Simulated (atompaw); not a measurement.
## PBE PAW (atompaw) dataset for tellurium (Te), scalar-relativistic all-electron reference.

The input file (atompaw 4.2.0.5):

```
Te 52
GGA-PBE scalarrelativistic loggrid 1500 logderivrange -14 5 476
5 5 4 0 0 0
5 0 1.5
5 1 4.5
0 0 0
c
c
c
v
v
c
c
v
v
c
v
2
1.50 1.10 1.10 0.80
n
n
y
-2.2
n
custom rrkj gramschmidtortho sinc
3 0.5 troulliermartins
1.45
1.50
1.00
1.50
1.50
1.00
PWSCFOUT
UPFDX 0.0125d0 UPFXMIN -7.d0 UPFZMESH 52.d0
END
```

Command:

```bash
atompaw < Te.input > Te.log
```

Output (summary file):

```
[... start of the log left out ...]
   Valence                  :     -835.72234437430780

 PAW parameters:
       lmax =            2
         rc =    1.5115772873059228
        irc =         1045
   rc_shape =    1.1041774000432660
    rc_vloc =    1.1041774000432660
    rc_core =   0.80656763279294408
   Vloc: Norm-conserving Troullier-Martins with l= 3;e=   5.0000E-01
   Projector type: RRKJ pseudization + Gram-Schmidt ortho.
   Sinc^2 compensation charge shape zeroed at   1.1042E+00

 Number of basis functions     6
 No.   n  nodes  l      Energy         Cp coeff         Occ
  1    4    3    0   -0.1213476E+02  0.1000000E+01  0.2000000E+01
  2    5    4    0   -0.1138464E+01  0.1022150E+01  0.1500000E+01
  3    4    2    1   -0.8461003E+01  0.1000000E+01  0.6000000E+01
  4    5    3    1   -0.4581260E+00  0.1112065E+01  0.4500000E+01
  5    4    1    2   -0.3111404E+01  0.1000000E+01  0.1000000E+02
  6  999    2    2   -0.2200000E+01 -0.1684775E+01  0.0000000E+00

 Eigenvalues of overlap operator (in the basis of projectors):
    1       -5.04099897E+01
    2        1.09766333E-01
    3        4.42297528E-01
    4        4.91335720E-01
    5        8.85141527E+01
    6        7.03882924E+02

The overlap operator has at least one negative eigenvalue!
It might be not positive definite...
Program is stopping.
This probably means that your projectors are too similar
or that your PAW basis is incomplete.
Advice: try to change your input parameters (f.i. : reference energies).
```

The run stopped because the overlap operator built from these waves and projectors is not positive definite.

The run took about 3.4 s on one core of a shared server CPU.
